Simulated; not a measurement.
An input meant for B₅H₃⁺ (charge 1, doublet).

```yaml
crystal:
  periodic: [false, false, false]
  atoms:
    - {symbol: B, position_ang: [-0.262262, 0.504648, -0.141950]}
    - {symbol: B, position_ang: [0.366065, -0.973642, 0.457154]}
    - {symbol: Xx, position_ang: [0.506779, 0.946459, -1.612223]}
    - {symbol: B, position_ang: [0.958863, -0.388816, -0.917685]}
    - {symbol: B, position_ang: [-0.931228, 0.075051, 1.187669]}
    - {symbol: H, position_ang: [0.385773, 1.877755, -2.361503]}
    - {symbol: H, position_ang: [-1.540096, -0.117028, 2.203518]}
    - {symbol: H, position_ang: [0.516106, -1.924417, 1.185020]}
basis:
  gaussian: {orbitals: def2-SVP}
total_charge: 1
magnetization: {spin_polarized: true, initial_magnetization: 1}
hamiltonian: {xc: {name: PBE0-DH}}
output: {forces: true}
```

```sh
$ dft run in.yaml --threads 4 --pin off --events-out ev --progress --plain --max-ram 3916MiB
```

It prints (some lines left out):

```
Error: YAML parse error: error: line 6 column 16: `Xx` is not an element symbol (H … Og, case-exact)
 --> <input>:6:16
4 |     - {symbol: B, position_ang: [-0.262262, 0.504648, -0.141950]}
5 |     - {symbol: B, position_ang: [0.366065, -0.973642, 0.457154]}
6 |     - {symbol: Xx, position_ang: [0.506779, 0.946459, -1.612223]}
7 |     - {symbol: B, position_ang: [0.958863, -0.388816, -0.917685]}
8 |     - {symbol: B, position_ang: [-0.931228, 0.075051, 1.187669]}
```

In this input an element symbol is wrong. The program refused the input.

Timing: the calculation behind this (8 atoms in its input) lasted 0.05 s of wall time on 4 threads of Intel Xeon at 2.7 GHz. The host was shared, so the time is rough. The program was a development build.
